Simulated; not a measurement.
Input (wB97X-V/def2-TZVPD):

Input:
```yaml
crystal:
  periodic: [false, false, false]
  atoms:
    - {symbol: Ga, position_ang: [-0.00000000, -0.00000000, -1.80751925]}
    - {symbol: O, position_ang: [0.00000000, 0.00000000, 0.00000000]}
    - {symbol: Ga, position_ang: [0.00000000, 0.00000000, 1.80751925]}
basis:
  gaussian:
    orbitals: def2-TZVPD
hamiltonian:
  xc: {name: wB97X-V}
total_charge: 1
magnetization: {spin_polarized: true, initial_magnetization: 1}
output: {forces: true}
```

End of the output:

```
integrals: 0.11 GiB planned
1004 factors; their error is unknown
integrals: 0.14 GiB planned
241 factors; integrals over basis functions are off by at most 1.9e-4 eV
mean field: 1.42 GiB planned
mean field evaluation 1: about -106763.5724 eV, gradient 8.1e1 eV
mean field evaluation 2: about -106656.8617 eV, gradient 1.4e2 eV
mean field evaluation 4: about -106786.6124 eV, gradient 5.3e0 eV
mean field evaluation 8: about -106786.7016 eV, gradient 5.0e-2 eV
mean field evaluation 16: about -106786.9197 eV, gradient 4.4e-5 eV
mean field -106786.91969608 eV, -3924.3469160570 hartree, gradient 4.4e-5 eV, S^2 0.766750; 0 other end points of the search recorded, 0 dependent functions left out
the calculation of the forces begins
reference -106786.91969433 eV, -3924.3469159929 hartree; 35, 34 occupied and 113, 114 virtual orbitals, 1004 factors
Total energy: -106786.91969433 eV, -3924.3469159929 hartree
Atom 0 at    -0.000000    -0.000000    -1.807519 Å, force     0.000000    -0.000000     0.118471 eV/Å
Atom 1 at     0.000000     0.000000     0.000000 Å, force    -0.000000    -0.000000     0.000000 eV/Å
Atom 2 at     0.000000     0.000000     1.807519 Å, force    -0.000000     0.000000    -0.118471 eV/Å
Dipole moment:     0.000000     0.000000    -0.000000 e Å
```
